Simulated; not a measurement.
`[AlH2][BH]C[SeH]` + `C[O][GeH2][CH3]` → `C[O][GeH]([CH3])[SeH]` + `C[BH][AlH2]`  (formal exchange of groups at the Se–C bond)

Program: an electronic-structure code. Geometries: PBE0-D4/def2-TZVP. ΔE: electronic, gas phase. CBS: MP2 limit from def2 TZ/QZ plus the TZ coupled-cluster correction, frozen cores. DFT in def2-TZVPP. B3LYP here is the variant with VWN-RPA as its local correlation; programs differ in this. For Ge, Se outer-core shells are correlated without core-valence functions, which leaves a few kJ/mol of doubt a bond. Scalar relativity is left out up to krypton. Each species was taken in one conformer, which may not be the lowest. Close contacts that the SMILES don't draw, and that count in the energies: Se···Al 2.75 Å in `[AlH2][BH]C[SeH]`.

Is it downhill or uphill in electronic energy at CCSD(T)/CBS, and by how much? (Estimate.)

Computed: Downhill: ΔE = -91.1 kJ/mol.

What do these levels give: r2SCAN-D4, PBE0-D4, B3LYP-D4, ωB97M-V, PBE, B3LYP? (An estimate is asked.)

Computed: r2SCAN-D4 -93.5, PBE0-D4 -91.8, B3LYP-D4 -99.6, ωB97M-V -92.8, PBE -89.4, B3LYP -100.7 kJ/mol.

Largest T1 diagnostic among the species: 0.011.

In def2-TZVPP, CCSD(T) changes the Hartree–Fock value by +19.5 kJ/mol (the triples alone add +2.9 kJ/mol) and MP2 changes it by +16.3 kJ/mol.

Wall times of runs on species here (9 to 13 atoms): PBE0-D4/def2-TZVPP single point (4 runs), 1 to 15 s each on 2 to 4 threads, plus one NVIDIA H100 GPU for one of the runs; PBE0-D4/def2-TZVP vibrational analysis (2 runs), 33 to 90 s each on 2 to 4 threads. They ran on various AMD EPYC, Arm Neoverse and Intel Xeon processors. The hosts and some GPUs were shared, and the program was a development build.
